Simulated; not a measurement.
Results of a calculation; reference values are marked as such.
All-electron atom: Bh2+ in [Rn] 5f14 6d3.5 7s1 7p0.5 (fractional occupations, a model configuration). Code: a radial shooting solver on a logarithmic mesh with Libxc functionals. Model: scalar-relativistic Kohn-Sham, PBE, spin-unpolarised, spherical densities, finite nucleus; Fermi nuclear charge, rms radius 5.97 fm (estimated from 0.836 A^(1/3) + 0.57 fm).

Normalised radial functions P(r) = r R(r), r in bohr:

r,5d,6p,5f
0.0004705,0.0000,0.0014,0.0000
0.0006479,0.0000,0.0024,0.0000
0.0008922,0.0000,0.0039,0.0000
0.001229,0.0001,0.0063,0.0000
0.001679,0.0002,0.0102,0.0000
0.002312,0.0006,0.0164,0.0000
0.003183,0.0013,0.0264,0.0000
0.004384,0.0029,0.0417,0.0000
0.006037,0.0066,0.0646,0.0001
0.008314,0.0147,0.0967,0.0002
0.01145,0.0320,0.1377,0.0007
0.01577,0.0673,0.1810,0.0020
0.02154,0.1321,0.2085,0.0059
0.02967,0.2448,0.1903,0.0165
0.04085,0.4063,0.0897,0.0439
0.05626,0.5697,-0.0932,0.1064
0.07748,0.6015,-0.2623,0.2295
0.1067,0.3165,-0.2301,0.4215
0.1469,-0.3028,0.0851,0.6206
0.2023,-0.8253,0.3822,0.6514
0.2764,-0.5913,0.1881,0.3249
0.3807,0.4602,-0.3904,-0.3579
0.5243,1.3713,-0.4993,-1.0145
0.722,1.3137,0.2055,-1.2076
0.9942,0.6734,0.9300,-0.9294
1.369,0.1926,0.9796,-0.5068
1.886,0.0284,0.5582,-0.1964
2.597,0.0018,0.1830,-0.0513
3.547,0.0000,0.0333,-0.0084
4.885,0.0000,0.0026,-0.0006
6.728,0.0000,0.0001,0.0000
9.265,0.0000,0.0000,0.0000

5d: eigenvalue -226.47 eV, 2 radial nodes at r = 0.127, 0.336 bohr, <r> = 0.649 bohr, 90 % of the charge inside 0.938 bohr. 6p: eigenvalue -64.197 eV, 4 radial nodes at r = 0.0484, 0.137, 0.308, 0.670 bohr, <r> = 1.32 bohr, 90 % of the charge inside 1.89 bohr. 5f: eigenvalue -57.026 eV, 1 radial node at r = 0.326 bohr, <r> = 0.828 bohr, 90 % of the charge inside 1.27 bohr.

Run time: the run behind this took 0.15 s of wall time on one thread (processor not recorded).
